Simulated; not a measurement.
The same path of H$_{4}$O$_{3}$Si (8 atoms, charge 0, multiplicity 1) was run twice with different band settings. Lost on the way: Si1–H2, O3–H4. Made: H2–H4.

These are results of an electronic-structure code, RKS B3LYP-D4/def2-SVP, not measurements.

Relaxed end points:

```xyz
8
Properties=species:S:1:pos:R:3
Si 0.354 0.060 -0.030
H 1.811 -0.140 -0.204
O -0.459 -1.388 -0.120
H -0.256 -1.971 -0.861
O -0.061 1.144 -1.207
O -0.073 0.682 1.443
H -0.922 1.569 -1.110
H -0.395 0.043 2.090
```

```xyz
8
Properties=species:S:1:pos:R:3
Si -0.727 -0.051 -0.001
H 1.899 -0.904 -0.625
O -1.246 -1.481 -0.110
H 1.358 -1.443 -0.614
O -0.635 1.057 -1.196
O -0.175 0.712 1.346
H -0.295 1.929 -0.955
H -0.180 0.181 2.154
```

Common settings: spring 5.0 eV/Å²; optimiser quadratic models (default); start path through a guess of the saddle point; force threshold 0.05 eV/Å; iteration limit 60; end points relaxed.

| run | movable images | climbing image |
| --- | --- | --- |
| 1 | 7 | yes |
| 2 | 6 | no |

(1) What does each run give, and how far can it be trusted?

## Answers

(1) Run 1: converged after 12 iterations, highest image 2.667 eV above the first end. Neighbouring images differ by up to 1.4 eV, so the band resolves the path poorly. A vibrational analysis at the climbing image gives one clearly imaginary mode, 1224i cm⁻¹: a first-order saddle point.
Run 2: converged after 10 iterations, highest image 2.435 eV above the first end. Neighbouring images differ by up to 1.6 eV, so the band resolves the path poorly. No image climbed, so the highest image needn't sit at the top of the path.
The orbitals stay closed-shell, which can raise the energy where a bond breaks towards radicals; this wasn't checked here.

Wall time of the runs, where recorded: B3LYP-D4/def2-SVP relaxation (2 runs, 8 atoms), 17 to 28 s each; B3LYP-D4/def2-SVP vibrational analysis, 64 s; B3LYP-D4/def2-SVP path search (2 runs, 8 atoms), 2 to 2.7 min each. They ran on 2 threads of Intel Xeon Platinum 8259CL (Skylake/Cascade Lake). Launch command: `dft run input.yaml --threads 2 --pin off --max-ram 3072MiB --backend cpu --events-out ev --progress --plain --runs-dir out`. Each time covers all that its run computed. The hosts were shared, and the program was a development build.
